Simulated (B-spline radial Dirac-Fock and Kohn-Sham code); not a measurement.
Compton profile of Hs¹⁰⁰⁺

System: Hs¹⁰⁰⁺, [He] 2s2 2p4 (predicted ground configuration).

Model: the impulse approximation on configuration-average Dirac-Fock orbitals. Program: an atomic code on a B-spline grid. pz is in atomic units of momentum; subshell profiles are per electron, for a selection of subshells; open shells are spread over both j values by their weights.

```csv
pz,J total,J 1s1/2,J 2s1/2,J 2p1/2,J 2p3/2
10,0.08941,0.00549,0.0169,0.00931,0.0121
15,0.08152,0.00538,0.0137,0.00916,0.0117
20,0.07178,0.00523,0.0103,0.00881,0.0108
30,0.05121,0.00483,0.00482,0.00754,0.00820
40,0.03446,0.00434,0.00190,0.00581,0.00534
60,0.01627,0.00331,0.000510,0.00287,0.00180
100,0.005634,0.00171,0.000414,0.000635,0.000199
```

Q: What is the peak value J(0), and which subshell contributes most to it?

A: J(0) = 0.09627. The 2s1/2 subshell gives the largest part, 42 %.

Mean momentum ⟨p⟩ by subshell (a.u.): 1s1/2 160, 2s1/2 57.5, 2p1/2 73.1, 2p3/2 51.5.

Values without a named source are computed, but for edge energies of neutral atoms, which are taken from tables.
